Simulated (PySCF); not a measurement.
Electron correlation in Ra⁷⁶⁺ (radium, charge +76)

[Ne] 3s2, closed-shell 1S. Calculation: PySCF 2.14, in an even-tempered Gaussian basis (16 s from 27 bohr⁻², ratio 2.5; 12 p from 35 bohr⁻², ratio 2.5; 4 d from 120 bohr⁻², ratio 2.7; 4 f from 190 bohr⁻², ratio 2.7); the spin-free X2C one-electron Hamiltonian (Gaussian nucleus). Frozen: 1s2; 10 electrons correlated; the 16 highest virtual orbitals of each spin left out.

| level | correlation energy (mhartree) |
| --- | --- |
| CCSD | -501.80 |
| (T) | -0.19 |
| CCSD(T) | -501.99 |

Diagnostics: T1 = 6.0e-05, D1 = 0.0002, largest double amplitude 0.021.

Cost of the coupled-cluster step: about 6 core-seconds, for 10 correlated electrons.

At this charge the one-electron X2C treatment keeps the bare 1/r₁₂, with no two-electron picture change or Breit term. The effect here is smaller than on the frozen 1s shell; and a scalar Hamiltonian misses the large spin-orbit splitting of the p shells, which matters for ns² → np² pairs.
